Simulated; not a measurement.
Consider the redistribution: `C[SiH](N)CS` + `N[SiH](F)BCl` → `C[Si@H](N)[Si@@H](N)F` + `SCBCl`.

Computed with an electronic-structure code on PBE0-D4/def2-TZVP structures; ΔE is electronic, products minus reactants. CCSD(T)/CBS is the MP2 limit (def2-TZVPP, def2-QZVPP) plus CCSD(T) − MP2 in def2-TZVPP, frozen cores. Functionals use def2-TZVPP. B3LYP here is the variant with VWN-RPA as its local correlation; programs differ in this. One conformer a species, not always the lowest.

```tsv
level	ΔE (kJ/mol)	difference from CCSD(T)/CBS
PBE-D4	-15.7	-6.6
PBE0-D4	-15.5	-6.4
B3LYP-D4	-12.8	-3.7
ωB97X-V	-13.2	-4.1
ωB97M-V	-10.2	-1.1
B2PLYP	-13.2	-4.1
PBE	-17.9	-8.8
r2SCAN	-13.1	-4.0
HF/def2-TZVPP	-16.1	-7.0
MP2/def2-TZVPP	-9.0	0.1
SCS-MP2/def2-TZVPP	-10.1	-1.0
CCSD(T)/def2-TZVPP	-10.3	-1.2
MP2/def2-QZVPP	-8.2	0.9
HF/CBS(def2)	-15.9	-6.8
MP2/CBS(def2)	-7.7	1.4
CCSD/CBS(def2)	-10.1	-1.0
CCSD(T)/CBS	-9.1	0
```

Largest T1 diagnostic among the species: 0.013.

The D4 term adds +3.7 kJ/mol with B3LYP and +1.8 kJ/mol with PBE0; it sums over pairs of atoms, weighted by their polarisabilities, and B3LYP, whose exchange is more repulsive, gets the larger term. In def2-TZVPP, CCSD(T) changes the Hartree–Fock value by +5.8 kJ/mol (the triples alone add +1.1 kJ/mol) and MP2 changes it by +7.1 kJ/mol.

CCSD(T)/CBS has its own doubt, a few kJ/mol and more with outer-core shells, so smaller differences from it don't rank the levels.

Wall times of runs on species here (8 to 15 atoms): PBE-D4/def2-TZVPP single point (4 runs), 2 to 4.5 s each on 2 to 4 threads, plus one NVIDIA H100 GPU for one of the runs; PBE0-D4/def2-TZVP vibrational analysis, 2.8 min on 2 threads. They ran on various AMD EPYC and Intel Xeon processors. The hosts and some GPUs were shared, and the program was a development build.
